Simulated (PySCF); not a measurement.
C3H2O, SMILES c1c(=O)c1. Heavy atoms are numbered as in [O:1]=[c:2]1[cH:3][cH:4]1. Hydrogens are named by the atom that carries them.

Geometry optimised at B3LYP-D3(BJ)/def2-SVP.

All values below come from M06-2X/def2-TZVPD (PySCF).

Mulliken values depend strongly on the basis, most of all with diffuse functions as here. ESP charges are fitted to the potential on shells at 1.4 to 2.0 van der Waals radii. Atomic charges (e), one atom of each kind:

| atom | IAO | Mulliken | meta-Löwdin | ESP fit |
|---|---|---|---|---|
| O1 | -0.46 | -0.53 | -0.45 | -0.50 |
| C2 | 0.40 | 0.60 | 0.39 | 0.45 |
| C3 (CH) | -0.15 | -0.25 | -0.12 | -0.17 |
| H on C3 | 0.18 | 0.22 | 0.15 | 0.20 |
